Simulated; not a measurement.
Reaction (substitution at a C–Si bond): `CC(O)(F)[SiH2]F` + CH₃OH → `COC(C)(O)F` + `F[SiH3]`

Gas-phase electronic energies from the program, PBE0-D4/def2-TZVP geometries. CCSD(T)/CBS adds triple-zeta CCSD(T) − MP2 to the extrapolated MP2 energy (def2 sets, frozen cores). This one scheme is used for every species. Functionals use def2-TZVPP. B3LYP here is the variant with VWN-RPA as its local correlation; programs differ in this. One conformer a species, not always the lowest.

(1) Is it downhill or uphill in electronic energy at CCSD(T)/CBS, and by how much? (An estimate is asked.)

(2) What do these levels give: r2SCAN-D4, B3LYP-D4, ωB97X-V, ωB97M-V, HF/def2-TZVPP, CCSD(T)/def2-TZVPP? (Estimate.)

Largest T1 diagnostic among the species: 0.012.

Results:

(1) The calculation gave: Downhill: ΔE = -0.11 eV.

(2) The program gave: r2SCAN-D4 -0.16, B3LYP-D4 -0.09, ωB97X-V -0.18, ωB97M-V -0.15, HF/def2-TZVPP -0.32, CCSD(T)/def2-TZVPP -0.18 eV.

In def2-TZVPP, CCSD(T) changes the Hartree–Fock value by +0.13 eV (the triples alone add +0.00 eV) and MP2 changes it by +0.16 eV. From PBE to PBE0 (25 % exact exchange), in def2-TZVPP and without D4, ΔE moves by −0.07 eV.

Wall times of runs on species here: PBE0-D4/def2-TZVP vibrational analysis (2 runs), 7.5 to 29 s each. They ran on 2 threads (processor not recorded). Development build of the program.
